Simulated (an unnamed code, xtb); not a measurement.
One start, two levels: hexafluorodisilane (intended: SMILES F[Si](F)(F)[Si](F)(F)F), bond Si2-Si5 stretched by 0.9 A.

```xyz
8

F     -0.1824     0.9042    -2.4875
Si     0.0532     1.2443    -0.9612
F     -1.0216     2.3590    -0.6335
F      1.4346     2.0155    -0.9575
Si    -0.0522    -1.2452     0.9587
F     -1.4378    -2.0088     0.9705
F      1.0149    -2.3654     0.6259
F      0.1913    -0.9036     2.4845
```
Charge 0, spin multiplicity 1.

With GFN2-xTB as run in xtb 6.7.1 the first stationary point (very flat minimum (lowest mode 14 cm⁻¹; its symmetry is not resolved)) lies 45.8 kcal/mol below the start; the intended bonds are there; point group D3d.

Question: What does PBE0/def2-TZVP, restricted in the unnamed code give from the same start?

Answer: The same connectivity: the first stationary point (minimum) lies 44.6 kcal/mol below the start; the intended bonds are there; point group D3d.
Bond lengths (Å): F1–Si2 1.574, Si2–F3 1.574, Si2–F4 1.574, Si2–Si5 2.332, Si5–F6 1.574, Si5–F7 1.574, Si5–F8 1.574; angles (°): F1–Si2–F3 108.3, F1–Si2–F4 108.3, F1–Si2–Si5 110.6, F3–Si2–F4 108.3, F3–Si2–Si5 110.6, F4–Si2–Si5 110.6, Si2–Si5–F6 110.7, Si2–Si5–F7 110.6, Si2–Si5–F8 110.6, F6–Si5–F7 108.3, F6–Si5–F8 108.3, F7–Si5–F8 108.3.  Bonds are judged by distance (1.2 times the sum of covalent radii, 1.32 for bridging hydrogen, 1.5 where pieces are held stiffly; atoms across a flat four-ring of two O, N, S or halogen bridges, and doubly bridged s-block atoms, are not joined).
